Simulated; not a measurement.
A search over several starts for the lowest SCF solution of trans-Co(H2O)2(acac)2 (C10H18CoO6) at the given spin, in a small basis.

```yaml
crystal:
  periodic: [false, false, false]
  atoms:
    - {symbol: Co, position_ang: [0.000160, -0.000117, -0.000644]}
    - {symbol: O, position_ang: [-0.163645, -0.147555, 2.196378]}
    - {symbol: H, position_ang: [-0.269877, 0.811619, 2.305137]}
    - {symbol: H, position_ang: [0.791538, -0.281240, 2.310081]}
    - {symbol: O, position_ang: [0.163735, 0.147405, -2.197269]}
    - {symbol: H, position_ang: [-0.791459, 0.280793, -2.311287]}
    - {symbol: H, position_ang: [0.270256, -0.811782, -2.305897]}
    - {symbol: O, position_ang: [1.982772, -0.021396, 0.311193]}
    - {symbol: C, position_ang: [2.768778, 0.953844, 0.086707]}
    - {symbol: C, position_ang: [4.234849, 0.608567, 0.000684]}
    - {symbol: C, position_ang: [2.363132, 2.297192, -0.062231]}
    - {symbol: C, position_ang: [1.030340, 2.741229, 0.072234]}
    - {symbol: C, position_ang: [0.726513, 4.215248, -0.032178]}
    - {symbol: O, position_ang: [0.032020, 1.984725, 0.296181]}
    - {symbol: H, position_ang: [4.878320, 1.487942, -0.136218]}
    - {symbol: H, position_ang: [4.536513, 0.069342, 0.913079]}
    - {symbol: H, position_ang: [4.388437, -0.089020, -0.839115]}
    - {symbol: H, position_ang: [3.135512, 3.046922, -0.245034]}
    - {symbol: H, position_ang: [1.625399, 4.833531, -0.159747]}
    - {symbol: H, position_ang: [0.179571, 4.539790, 0.867917]}
    - {symbol: H, position_ang: [0.048076, 4.379867, -0.885889]}
    - {symbol: O, position_ang: [-1.983238, 0.021556, -0.309545]}
    - {symbol: C, position_ang: [-2.768717, -0.953506, -0.082310]}
    - {symbol: C, position_ang: [-4.234366, -0.607871, 0.009947]}
    - {symbol: C, position_ang: [-2.362949, -2.297252, 0.063592]}
    - {symbol: C, position_ang: [-1.030731, -2.741347, -0.075510]}
    - {symbol: C, position_ang: [-0.726997, -4.215841, 0.022301]}
    - {symbol: O, position_ang: [-0.032787, -1.984440, -0.300354]}
    - {symbol: H, position_ang: [-4.877741, -1.487554, 0.145872]}
    - {symbol: H, position_ang: [-4.384584, 0.086411, 0.853227]}
    - {symbol: H, position_ang: [-4.539079, -0.064742, -0.899187]}
    - {symbol: H, position_ang: [-3.134972, -3.047057, 0.247634]}
    - {symbol: H, position_ang: [-1.624509, -4.833444, 0.160422]}
    - {symbol: H, position_ang: [-0.036976, -4.382800, 0.865698]}
    - {symbol: H, position_ang: [-0.193276, -4.539009, -0.885890]}
basis:
  gaussian: {orbitals: def2-SVP, initial_orbitals: start.molden}
magnetization: {spin_polarized: true, initial_magnetization: 3}
hamiltonian: {xc: pbe, dispersion: d4}
output: {orbitals: {seedname: orbitals}}
```

The file start.molden holds the orbitals of an earlier run on this structure, at another level or in another basis.

```sh
$ dft run in.yaml --threads 2 --pin off --events-out ev --progress --plain --max-ram 22528MiB --backend cuda --devices 0, --max-vram 18GiB
```

Shortened log:

```
Functional definition: PBE
3868 factors; their error is unknown
mean field evaluation 1: about -60521.6272 eV, gradient 7.4e0 eV
mean field evaluation 2: about -60521.8895 eV, gradient 3.5e-1 eV
mean field evaluation 4: about -60521.7171 eV, gradient 3.4e-2 eV
mean field evaluation 8: about -60521.7172 eV, gradient 3.0e-5 eV
mean field evaluation 16: about -60436.2575 eV, gradient 1.4e2 eV
mean field evaluation 32: about -60521.7172 eV, gradient 1.2e-2 eV
mean field evaluation 64: about -60515.6093 eV, gradient 2.9e1 eV
mean field evaluation 96: about -60521.5666 eV, gradient 7.4e-1 eV
mean field -60521.71716150 eV, -2224.1320825918 hartree, gradient 6.0e-6 eV, S^2 3.767226; 10 other end points of the search recorded, 0 dependent functions left out
reference -60521.71723855 eV, -2224.1320854232 hartree; 78, 75 occupied and 267, 270 virtual orbitals, 3868 factors
Total energy: -60522.77570073 eV, -2224.1709831911 hartree
```

Run time 24 s (2 threads of AMD EPYC 7R13 on a shared host and a share (18 GiB) of an NVIDIA H100 80GB HBM3).
